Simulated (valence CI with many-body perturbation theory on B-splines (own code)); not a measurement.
## Cn106+: one-electron terms

Calculated by configuration interaction combined with many-body perturbation theory (CI+MBPT): four valence electrons over a frozen Dirac-Fock core [He], radial functions for each j: 11 s, 11 p, 9 d, 7 f, 5 g, 2 h, 1 i, with the one-electron correlation potential Σ1 (screened to all orders), the two-electron term Σ2, the three-electron term Σ3, Breit, model QED; selected single and double excitations, second order for the rest (own B-spline code, finite nucleus).

No measured spectrum was set against this ion. As an estimate, large intervals hold to a few tenths of a per cent, small ones and those within an open d or f shell to about a per cent. Among the levels kept, up to 270 cm⁻¹ of a level comes from second order outside the variational space, and about a tenth of that is noise between levels of different J, which matters for small intervals. The start configuration was taken from a lighter ion of the sequence.

These are the spectroscopic orbitals of the CI (the correlating ones are not listed), shaped by the core and the other valence electrons. h is the expectation value of the core's Dirac-Fock operator, without the valence repulsion; Σ1 is computed up to l = 3 at one energy for each symmetry, that of its lowest orbital but kept below the first core excitation, so for empty shells it is not the orbital's own correlation shift; Breit and QED include the response of the core.

| Orbital | h (hartree) | Σ1 (cm⁻¹) | Breit (cm⁻¹) | QED (cm⁻¹) | ⟨r⟩ (bohr) |
| --- | --- | --- | --- | --- | --- |
| 2s1/2 | -2026.1 | -2578 | 599210 | 878864 | 0.03931 |
| 3s1/2 | -844.36 | -721 | 157311 | 243792 | 0.09721 |
| 4s1/2 | -453.44 | -286 | 59331 | 96481 | 0.1834 |
| 5s1/2 | -281.14 | -140 | 28778 | 47246 | 0.2976 |
| 2p1/2 | -2015.7 | -11111 | 1263889 | 222438 | 0.03035 |
| 3p1/2 | -841.88 | -2768 | 306123 | 45903 | 0.08867 |
| 4p1/2 | -452.51 | -1071 | 109355 | 17282 | 0.1752 |
| 5p1/2 | -280.69 | -520 | 52483 | 8313 | 0.2897 |
| 2p3/2 | -1581.2 | -2360 | 211444 | 164830 | 0.04290 |
| 3p3/2 | -712.43 | -629 | 65491 | 44062 | 0.1073 |
| 4p3/2 | -399.14 | -254 | 43750 | 17823 | 0.2003 |
| 5p3/2 | -253.94 | -127 | 22171 | 8911 | 0.3213 |
| 3d3/2 | -711.43 | -246 | 8039 | 4186 | 0.08940 |
| 4d3/2 | -398.72 | -114 | 4545 | 2878 | 0.1827 |
| 5d3/2 | -253.73 | -60.2 | 2019 | 1691 | 0.3040 |
| 3d5/2 | -684.36 | -156 | 2149 | 13196 | 0.09477 |
| 4d5/2 | -387.13 | -70.9 | 1241 | 6467 | 0.1893 |
| 5d5/2 | -247.79 | -37.4 | 624 | 3496 | 0.3120 |
| 4f5/2 | -387.05 | -15.2 | 42.3 | -1217 | 0.1617 |
| 5f5/2 | -247.75 | -9.0 | 35.6 | -548 | 0.2846 |
| 4f7/2 | -381.72 | -12.7 | 12.8 | 1310 | 0.1653 |
| 5f7/2 | -245 | -7.4 | 10.8 | 741 | 0.2887 |
| 5g7/2 | -244.99 |  | 0.2 | -431 | 0.2515 |
| 5g9/2 | -243.39 |  | 0.1 | 344 | 0.2541 |

Among the shells of the start configuration 2s2 2p2, Σ1 is largest in size for 2p1/2, where it is 0.0025 % of h.

Lowest root of each symmetry, sizes in configuration state functions:

| J | Parity | Roots | Reference | Variational | Second order | Change by selected CI (cm⁻¹) | Change by second order (cm⁻¹) |
| --- | --- | --- | --- | --- | --- | --- | --- |
| 0 | even | 9 | 38 | 14271 | 24183 | -85308 | 0 |
| 1 | even | 16 | 82 | 40000 | 88066 | -53865 | -15 |
| 2 | even | 17 | 91 | 39995 | 185018 | -54591 | -80 |
| 3 | even | 6 | 61 | 39996 | 194277 | -49307 | -21 |
| 4 | even | 2 | 28 | 24680 | 120908 | -48644 | -4 |
| 5 | even | 1 | 8 | 17777 | 54667 | -26624 | -14 |
| 0 | odd | 7 | 34 | 14111 | 24168 | -46910 | -2 |
| 1 | odd | 18 | 88 | 39998 | 95532 | -70895 | -15 |
| 2 | odd | 17 | 99 | 39999 | 194725 | -62924 | -81 |
| 3 | odd | 7 | 76 | 39995 | 210128 | -39316 | -58 |
| 4 | odd | 2 | 44 | 24983 | 101545 | -43918 | -5 |
| 5 | odd | 1 | 18 | 9712 | 48283 | -47762 | -3 |

Timing: the calculation behind this took 3 min of wall time on one thread of Arm Neoverse V1. The host was shared with other jobs, which can slow a run.
